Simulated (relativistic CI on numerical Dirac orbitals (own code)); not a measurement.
## Slater and spin-orbit integrals, Fm XXI

Calculated at this level of theory: Dirac-Coulomb-Breit CI, orbitals from a KLI potential per configuration, QED by a radiative potential, unscaled Slater integrals (own radial code, finite nucleus).

Slater integrals F^k, G^k are unscaled and averaged over j, outside the closed core [Xe] 4f14; ζ comes from projecting the Hamiltonian with its Breit term on Σ l·s of the shell.

- 5d¹⁰6s5f: G^3(6s,5f) = 51568, ζ(5f) = 7377 cm⁻¹; <r>(6s) = 1.026, <r^2>(6s) = 1.166, <r>(5f) = 0.7916, <r^2>(5f) = 0.7116 (bohr units).
- 5d¹⁰6s6p: G^1(6s,6p) = 115160, ζ(6p) = 184150 cm⁻¹; <r>(6s) = 1.023, <r^2>(6s) = 1.16, <r>(6p) = 1.133, <r^2>(6p) = 1.427 (bohr units).
- 5d¹⁰6s6d: G^2(6s,6d) = 62747, ζ(6d) = 18686 cm⁻¹; <r>(6s) = 1.022, <r^2>(6s) = 1.158, <r>(6d) = 1.284, <r^2>(6d) = 1.837 (bohr units).

Averages of the first 10 configurations, taken without configuration mixing, which lowers the lowest level and can move excited configurations by several eV; other configurations of the list can lie among them:

```json
{"Configuration": "5d¹⁰6s²", "Parity": "even", "States": "1", "Average energy above the lowest level (eV)": "0.8"}
{"Configuration": "5d¹⁰6s5f", "Parity": "odd", "States": "28", "Average energy above the lowest level (eV)": "18.7"}
{"Configuration": "5d¹⁰6s6p", "Parity": "odd", "States": "12", "Average energy above the lowest level (eV)": "54.9"}
{"Configuration": "5d¹⁰6s6d", "Parity": "even", "States": "20", "Average energy above the lowest level (eV)": "121.5"}
{"Configuration": "5d⁹6s²5f", "Parity": "odd", "States": "140", "Average energy above the lowest level (eV)": "155.7"}
{"Configuration": "5d¹⁰5f6d", "Parity": "odd", "States": "140", "Average energy above the lowest level (eV)": "139.5"}
{"Configuration": "5d¹⁰6s6f", "Parity": "odd", "States": "28", "Average energy above the lowest level (eV)": "184.9"}
{"Configuration": "5d¹⁰6p6d", "Parity": "odd", "States": "60", "Average energy above the lowest level (eV)": "178.1"}
{"Configuration": "5d¹⁰5f5g", "Parity": "odd", "States": "252", "Average energy above the lowest level (eV)": "176.8"}
{"Configuration": "5d¹⁰5f²", "Parity": "even", "States": "91", "Average energy above the lowest level (eV)": "38.8"}
```

The run behind this needed 1.5 s (wall time) on one thread of Intel Xeon 6975P-C (Granite Rapids). The host was shared with other jobs.
